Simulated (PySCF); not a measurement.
## Working out the ionisation energy of Po

Po [Xe] 4f14 5d10 6s2 6p4 (3P) → Po⁺ [Xe] 4f14 5d10 6s2 6p3 (4S). Computed with PySCF 2.14 in ANO-RCC-VTZP, with scalar relativity by spin-free X2C-1e. Frozen: [Kr] 4d10 4f14. Energies in hartree (1 hartree = 27.21139 eV):

```
            part     Po (lower)    Po⁺ (upper)
             UHF  -22190.625063  -22190.356948
CCSD correlation      -0.645195      -0.612652
             (T)      -0.016484      -0.014665
```

Problem. What does Hartree-Fock give?

Solution. (-22190.356948) − (-22190.625063) = 0.268115 hartree = 7.296 eV.

Problem. What do CCSD and CCSD(T) give?

Solution. The CCSD correlation energies differ by 0.032543 hartree = 0.886 eV and the triples by 0.001819 hartree = 0.049 eV, so CCSD gives 8.182 eV and CCSD(T) 8.231 eV.

Reference: 8.418 eV (measured; NIST Atomic Spectra Database, ionization energies), between the lowest levels; spin-orbit coupling is absent from the calculation.

What remains against the reference includes basis incompleteness, the frozen core and higher excitations.
